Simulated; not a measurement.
Consider the redistribution: `[Li][S]C` + `O[Si]Cl` → `[Li][OH]` + `CS[Si]Cl`.

Computed with an electronic-structure code on PBE0-D4/def2-TZVP structures; ΔE is electronic, products minus reactants. CBS: MP2 limit from def2 TZ/QZ plus the TZ coupled-cluster correction, frozen cores. This one scheme is used for every species. DFT in def2-TZVPP. For Li outer-core shells are correlated without core-valence functions, which leaves a few kJ/mol of doubt a bond. One conformer a species, not always the lowest.

| level | ΔE (kJ/mol) |
| --- | --- |
| PBE | 26.7 |
| SCS-MP2/def2-TZVPP | 44.1 |

What does CCSD(T)/CBS give? (Estimate.)

Computed: +39.2 kJ/mol. The listed levels differ from it by -12.5, 4.9 kJ/mol.

Largest T1 diagnostic among the species: 0.014.

From r2SCAN to r2SCAN0 (25 % exact exchange), in def2-TZVPP and without D4, ΔE moves by +7.6 kJ/mol. Leaving LDA and LC-ωPBE aside and taking each functional with its dispersion term where it has one, the values, not all of them listed here, spread over 24.8 kJ/mol, from revPBE-D4 to ωB97X-V. LDA lies −3.4 kJ/mol from PBE without D4.

CCSD(T)/CBS has its own doubt, a few kJ/mol and more with outer-core shells, so smaller differences from it don't rank the levels.

Wall-clock times of runs on species here (3 to 7 atoms): revPBE-D4/def2-TZVPP single point (4 runs), 0.56 to 1.8 s each; PBE0-D4/def2-TZVP vibrational analysis (4 runs), 5.5 s to 1.7 min each. They ran on 2 threads of AMD EPYC 7R13 (where recorded). Some hosts were shared with other jobs. The program was a development build.
